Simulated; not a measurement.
V+, configuration [Ar] 3d4.

Method: scalar-relativistic Kohn-Sham, PBE, spin-polarised, spherical densities, finite nucleus; open shells are filled with parallel spins first; Fermi nuclear charge, rms radius 3.6002 fm; computed with a radial shooting solver on a logarithmic mesh with Libxc functionals.

Energy parts (Ry):
total: -1897.69981
kinetic: 1915.28491
electron-nucleus: -4512.63485
Hartree: 790.23660
exchange-correlation: -90.58646

Orbitals (lengths in bohr, moments of r in powers of bohr; r(90%) holds 90 % of the orbital's charge):
orbital  occ.  eigenvalue (Ry)  r(90%)     <r^2>
1s up       1        -394.4646   0.119  0.005936
1s down     1        -394.4666   0.119  0.005936
2s up       1        -44.43875   0.479    0.1124
2s down     1        -44.35780   0.478    0.1121
2p up       3        -37.12366   0.451   0.09269
2p down     3        -37.06188   0.450   0.09234
3s up       1         -5.44440    1.44     1.057
3s down     1         -5.19606    1.44     1.057
3p up       3         -3.53446    1.59     1.255
3p down     3         -3.28697    1.60     1.260
3d up       4         -0.72485    2.71     3.104
3d down     0         -0.49564    2.92     3.572
4s up       0         -0.73153    4.70     11.33
4p up       0         -0.45130    6.00     18.29

The highest occupied level is 3d up at -9.862 eV. The configuration is held as typed, so some empty levels lie below it. Spin moment in Bohr magnetons: 4. For comparison, the ionisation energy in NIST's Atomic Spectra Database is 14.63 eV (measured). In exact Kohn-Sham theory the highest level is minus the ionisation energy, but local and semilocal functionals leave it too shallow, through self-interaction and a potential that decays too fast; potentials with the right tail come closer. The density falls to 0.001 e/bohr^3 at r = 3.62 bohr. The electron density at the nucleus is 9941 e/bohr^3 (large components only). The spin density at the nucleus is -0.977 e/bohr^3 (1s 0.002, 2s -1.105, 3s 0.125).

The calculation behind this took 0.15 s (wall time) on one thread (processor not recorded).
